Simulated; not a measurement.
Values are calculated unless marked as measured or tabulated.
Species: Lr XI. Configuration: [Rn] 5f7.

Level of theory: scalar-relativistic Kohn-Sham, BLYP, spin-polarised, spherical densities, point nucleus; open shells are filled with parallel spins first (spin-orbit coupling, left out, can overturn this in heavy ions) (a radial shooting solver on a logarithmic mesh with Libxc functionals).

Energy parts (hartree):
| part | energy |
|---|---|
| total | -37522.2838 |
| kinetic | 47030.2542 |
| electron-nucleus | -97040.3519 |
| Hartree | 13064.5167 |
| exchange-correlation | -576.7029 |

Orbitals (lengths in bohr, moments of r in powers of bohr; <r^-3> diverges for s and p1/2; r(max) is where P^2 peaks):
orbital,occ.,eigenvalue (hartree),r(max),<r^4>,<r^-3>,<r^2>
1s up,1,-5679.575,0.006451,1.031e-07,-,0.0001855
1s down,1,-5679.575,0.006451,1.031e-07,-,0.0001855
2s up,1,-1116.869,0.04001,0.00001330,-,0.002731
2s down,1,-1116.867,0.04001,0.00001330,-,0.002731
2p up,3,-882.6541,0.03566,0.00001404,78270,0.002641
2p down,3,-882.6517,0.03566,0.00001404,78270,0.002641
3s up,1,-296.9433,0.1145,0.0004692,-,0.01760
3s down,1,-296.8866,0.1145,0.0004690,-,0.01760
3p up,3,-233.6476,0.1206,0.0006259,19870,0.02000
3p down,3,-233.5862,0.1206,0.0006257,19880,0.01999
3d up,5,-188.8728,0.09922,0.0004931,1955,0.01686
3d down,5,-188.8236,0.09921,0.0004929,1956,0.01685
4s up,1,-85.48581,0.2537,0.008976,-,0.07937
4s down,1,-85.44975,0.2538,0.008977,-,0.07938
4p up,3,-64.94153,0.2776,0.01348,5550,0.09651
4p down,3,-64.91184,0.2776,0.01347,5548,0.09648
4d up,5,-47.87820,0.2800,0.01647,508.5,0.1041
4d down,5,-47.84435,0.2800,0.01642,508.4,0.1040
4f up,7,-30.98734,0.2381,0.01608,118.3,0.09693
4f down,7,-30.93319,0.2383,0.01601,118.3,0.09682
5s up,1,-25.27819,0.5126,0.1386,-,0.3162
5s down,1,-25.11405,0.5117,0.1374,-,0.3147
5p up,3,-18.57751,0.5770,0.2350,1501,0.4091
5p down,3,-18.37477,0.5757,0.2336,1513,0.4076
5d up,5,-12.53341,0.6371,0.4052,120.5,0.5277
5d down,5,-12.31314,0.6355,0.4065,121.2,0.5274
5f up,7,-6.81501,0.7246,0.9994,19.90,0.7915
5f down,0,-6.60351,0.7240,1.047,19.74,0.8058
6s up,1,-8.55063,1.017,2.154,-,1.255
6s down,1,-8.39608,1.021,2.226,-,1.275
6p up,3,-6.55664,1.186,4.114,361.2,1.730
6p down,3,-6.44941,1.195,4.281,348.4,1.765

The highest occupied level is 6p down at -175.50 eV. The configuration is held as typed, so some empty levels lie below it. The density falls to 0.001 e/bohr^3 at r = 2.58 bohr. Summed over all electrons, <r^2> = 30.39 bohr^2, which gives a Langevin (diamagnetic) susceptibility term of -24.1 x 10^-6 cm^3/mol. Spin moment in Bohr magnetons: 7. For comparison, the ionisation energy in NIST's Atomic Spectra Database is 197 eV (theoretical). In exact Kohn-Sham theory the highest level is minus the ionisation energy, but local and semilocal functionals leave it too shallow, through self-interaction and a potential that decays too fast; potentials with the right tail come closer.

The calculation behind this took 0.68 s on one thread (processor not recorded).
